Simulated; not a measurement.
The numbers below are computed, except where a source is named.
All-electron atom: neutral einsteinium in [Rn] 5f11 7s2 (the NIST ground configuration).

Level of theory: Dirac Kohn-Sham, PBEsol, spin-unpolarised, spherical densities, finite nucleus; open shells fill j = l - 1/2 first; Fermi nuclear charge, rms radius 5.85 fm (estimated from 0.836 A^(1/3) + 0.57 fm) (a radial shooting solver on a logarithmic mesh with Libxc functionals).

Energy parts (eV):
total: -924145.11
kinetic: 1180880.73
electron-nucleus: -2431571.65
Hartree: 341293.74
exchange-correlation: -14747.94

Orbitals (lengths in bohr, moments of r in powers of bohr; <r^-3> diverges for s and p1/2):
orbital  occ.  eigenvalue (eV)  <r^-3>      <r^2>
1s1/2       2        -138543.7       -  0.0002117
2s1/2       2        -26624.32       -   0.003077
2p1/2       2        -25779.96       -   0.002078
2p3/2       4        -20233.83   46270   0.003234
3s1/2       2        -6873.406       -    0.01997
3p1/2       2        -6478.345       -    0.01777
3p3/2       4        -5176.150   11860    0.02380
3d3/2       4        -4551.167    2127    0.01768
3d5/2       6        -4298.906    1562    0.01927
4s1/2       2        -1821.796       -    0.09123
4p1/2       2        -1637.889       -    0.09000
4p3/2       4        -1285.933    3258     0.1159
4d3/2       4        -994.3728   557.5     0.1131
4d5/2       6        -931.5210   397.3     0.1210
4f5/2       6        -547.2047   102.5     0.1101
4f7/2       8        -529.8595   94.94     0.1137
5s1/2       2        -415.8353       -     0.3746
5p1/2       2        -340.1433       -     0.3996
5p3/2       4        -249.6578   832.2     0.5156
5d3/2       4        -138.6291   121.5     0.6270
5d5/2       6        -125.2189   84.88     0.6754
6s1/2       2         -57.5689       -      1.838
6p1/2       2         -35.2326       -      2.313
6p3/2       4         -21.5020   115.3      3.359
5f5/2       6          -5.3104   11.14      1.644
7s1/2       2          -4.0431       -      17.14
5f7/2       5          -3.5361   9.852      1.835

The highest occupied level is 5f7/2 at -3.536 eV. Summed over all electrons, <r^2> = 89.19 bohr^2, which gives a Langevin (diamagnetic) susceptibility term of -70.6 x 10^-6 cm^3/mol.

The calculation behind this took 0.16 s of wall time on one thread (processor not recorded).
